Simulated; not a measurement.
Reactions of C$_{3}$H$_{7}$FGe (`CC(F)=[CH][GeH3]`).

Computed with an electronic-structure code on PBE0-D4/def2-TZVP structures; ΔE is electronic, products minus reactants. CBS: MP2 limit from def2 TZ/QZ plus the TZ coupled-cluster correction, frozen cores. This one scheme is used for every species. Double bonds are as drawn, so ΔE can hold a change between cis and trans. DFT in def2-TZVPP. Triplets are unrestricted, without spin–orbit coupling. For Ge, Se outer-core shells are correlated without core-valence functions, which leaves a few kJ/mol of doubt a bond. Scalar relativity is left out up to krypton. One conformer a species, not always the lowest.

| reaction | B2PLYP (kJ/mol) | HF/CBS(def2) (kJ/mol) | ωB97M-V (kJ/mol) | CCSD(T)/CBS(def2) (kJ/mol) |
| --- | --- | --- | --- | --- |
| `C/C(F)=[CH]/[GeH3]` → `F/C=[CH]/[GeH3]` + `[CH2]` (triplet) | 452 | 313 | 465 | 460 |
| `C/C(F)=[CH]/[GeH3]` + `C[S][GeH3]` → `[GeH3][S][GeH3]` + `C/C=C(/C)F` | -78 | -85 | -78 | -77 |
| `C/C(F)=[CH]/[GeH3]` + `FCOC(F)(F)F` → `FC(F)(F)[O][GeH3]` + `C/C(F)=C/CF` | -73 | -79 | -69 | -69 |
| `C/C(F)=[CH]/[GeH3]` + `CSSC` → `CS[S][GeH3]` + `C/C=C(/C)F` | -60 | -64 | -59 | -59 |
| `C/C(F)=[CH]/[GeH3]` → `C/[C]([GeH3])=C\F` | 19 | 22 | 19 | 16 |
| `C/C(F)=[CH]/[GeH3]` + `CC` → `[CH3][GeH3]` + `C/C=C(/C)F` | -5 | -4 | -5 | -5 |
| `C/C(F)=[CH]/[GeH3]` → `C=C[CH2][GeH2][F]` | -112 | -119 | -106 | -115 |
| `C/C(F)=[CH]/[GeH3]` → `C=[C](C)[GeH2][F]` | -111 | -116 | -105 | -114 |
| `C/C(F)=[CH]/[GeH3]` + `[GeH3][SeH]` → `[GeH3][Se][GeH3]` + `C=C(C)F` | -69 | -74 | -68 | -70 |
| `C/C(F)=[CH]/[GeH3]` + `C=C(O)S` → `O/C(S)=[CH]\[GeH3]` + `C=C(C)F` | -3 | 0 | -2 | -3 |

Largest T1 diagnostic: 0.013, for `O/C(S)=[CH]\[GeH3]`.

Wall-clock times of runs on species here (3 to 12 atoms): PBE0-D4/def2-TZVPP single point (21 runs), 0.5 to 9.5 s each; wB97M-V/def2-TZVPP single point (21 runs), 1.6 to 32 s each; PBE0-D4/def2-TZVP relaxation (21 runs), 2.4 s to 2.2 min each; CCSD(T)/def2-TZVPP single point (21 runs), 1 s to 6.7 min each. They ran on 2 to 4 threads of various AMD EPYC, Arm Neoverse and Intel Xeon processors (where recorded). Some hosts were shared with other jobs. The program was a development build.
